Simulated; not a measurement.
**Worked example: C2H9NSi + Sc(CH3)2(OH) → C2H8OSi + Sc(CH3)2(NH2)**

Gas-phase species: C2H9NSi `CC[SiH2]N`, singlet; Sc(CH3)2(OH), singlet; C2H8OSi `CC[SiH2]O`, singlet; Sc(CH3)2(NH2), singlet. The partners trade NH2 for OH: Si–NH2 and Sc–OH bonds give way to Si–OH and Sc–NH2.

Shapes, held fixed at every level: PBE0-D4/def2-TZVP. Flexible molecules stand in one conformer, not always the lowest. Programs: an electronic-structure code. Electronic energies: no zero-point or thermal term.

At CCSD(T)/def2-TZVPP; 1 Eh = 2625.50 kJ/mol:

| species | energy (Eh) |
| --- | --- |
| C2H9NSi | -425.238487 |
| Sc(CH3)2(OH) | -915.546628 |
| C2H8OSi | -445.116636 |
| Sc(CH3)2(NH2) | -895.656723 |

Work out ΔE of the reaction at this level.


1. Products less reactants: (-445.116636) + (-895.656723) − [(-425.238487) + (-915.546628)] = 0.011756 Eh = +30.9 kJ/mol.

Other levels give +26.6 (PBE-D4/def2-TZVPP) to +47.5 kJ/mol (CCSD(T)/def2-SVP). No measured value is set beside it here. Outer-core shells of Sc are correlated, in sets that cover them unevenly.

Run times: 26 timed runs behind this (inputs of 11 to 13 atoms) took 1.1 s to 4.2 min of wall time each (median 3.6 s), on 4 threads of various Arm Neoverse and Intel Xeon processors (where recorded). Some hosts were shared, and the program was a development build.
